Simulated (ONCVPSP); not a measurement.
uranium (U): ONCV pseudisation with LDA (Perdew-Wang 92), scalar-relativistic reference atom.

uranium (U), optimised norm-conserving Vanderbilt (ONCV), made with ONCVPSP 4.0.1 (LDA (Perdew-Wang 92), scalar-relativistic). Core [Xe] 4f14 5d10, reference 5f3 6s2 6p6 6d1 7s1.5 (charge +0.5). Waves: 6s+7s: rc 2.65 bohr, ncon 4, nbas 7, qcut 3.9 1/bohr, 2 projectors; 6p: rc 2.60 bohr, ncon 4, nbas 8, qcut 6.2 1/bohr, 2 projectors, debl 3 Ha; 6d: rc 2.60 bohr, ncon 4, nbas 7, qcut 3.5 1/bohr, 1 projector; 5f: rc 1.45 bohr, ncon 4, nbas 9, qcut 12.6 1/bohr, 2 projectors, debl 3.3 Ha. Local part: polynomial inside 1.35 bohr (lpopt 3, dvloc0 4 Ha). Core correction: polynomial model core, fcfact 0.2.

All-electron outer shells of the reference configuration (LDA (PZ), scalar-relativistic, ld1.x):

```json
{"shell": "5d", "level (eV)": "-101.93", "outermost node (bohr)": "0.43", "outermost maximum (bohr)": "0.80"}
{"shell": "6s", "level (eV)": "-51.03", "outermost node (bohr)": "0.78", "outermost maximum (bohr)": "1.35"}
{"shell": "6p", "level (eV)": "-26.31", "outermost node (bohr)": "0.89", "outermost maximum (bohr)": "1.61"}
{"shell": "7s", "level (eV)": "-6.91", "outermost node (bohr)": "1.75", "outermost maximum (bohr)": "3.37"}
{"shell": "5f", "level (eV)": "-6.41", "outermost node (bohr)": "0.44", "outermost maximum (bohr)": "1.07"}
{"shell": "6d", "level (eV)": "-5.18", "outermost node (bohr)": "1.07", "outermost maximum (bohr)": "2.41"}
```

Calculated quality:

* Cutoffs needed: 53 Ha and 61 Ha (the cutoffs (Ha) at which the residual kinetic energy of the hardest occupied pseudo-wave falls to 1 and 0.1 mHa per electron)
* Ghost test: no bound ghost flagged; GHOST(+) flagged for s at 34.0 eV
* Largest excitation error: -11 meV (all-electron minus pseudo) for 5f3 6s2 6p6 6d1 7s0, out of 4 test configurations
* rms error of d²Exc/dni dnj: 6.39 mHa without and 1.25 mHa with the model core

Generation and tests took about 6.6 s on one core of a shared server CPU.
